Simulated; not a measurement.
Values are calculated unless marked as measured or tabulated.
Species: Lv. Configuration: [Rn] 5f14 6d10 7s2 7p4 (a chosen configuration; the ground configuration is not known). Code: a radial shooting solver on a logarithmic mesh with Libxc functionals. Model: scalar-relativistic Kohn-Sham, PBE, spin-unpolarised, spherical densities, finite nucleus; Fermi nuclear charge, rms radius 6.12 fm (estimated from 0.836 A^(1/3) + 0.57 fm).

Unscreened Slater integrals over Kohn-Sham orbitals (eV).

F0(7p,7p): 8.0878
F2(7p,7p): 4.3356
F0(7p,7s): 9.4958
G1(7p,7s): 4.3885
F0(7p,6d): 10.019
F2(7p,6d): 3.2883
G1(7p,6d): 1.3349
G3(7p,6d): 1.0894
F0(7p,6p): 10.308
F2(7p,6p): 2.3845
G0(7p,6p): 0.34255
G2(7p,6p): 0.48106
F0(7s,7s): 12.529
F0(7s,6d): 14.168
G2(7s,6d): 4.6931
F0(7s,6p): 15.063
G1(7s,6p): 1.9017
F0(6d,6d): 17.465
F2(6d,6d): 9.3906
F4(6d,6d): 6.3641
F0(6d,6p): 19.647
F2(6d,6p): 9.9294
G1(6d,6p): 11.333
G3(6d,6p): 7.1972
F0(6p,6p): 23.279
F2(6p,6p): 12.783

Derived for the open shells (J is the average intra-shell exchange parameter used in DFT+U). 7p: J = F2/5 = 0.8671 eV.

Timing: the calculation behind this took 0.27 s of wall time on one thread of Arm Neoverse N1. The host was shared with other jobs, which can slow a run.
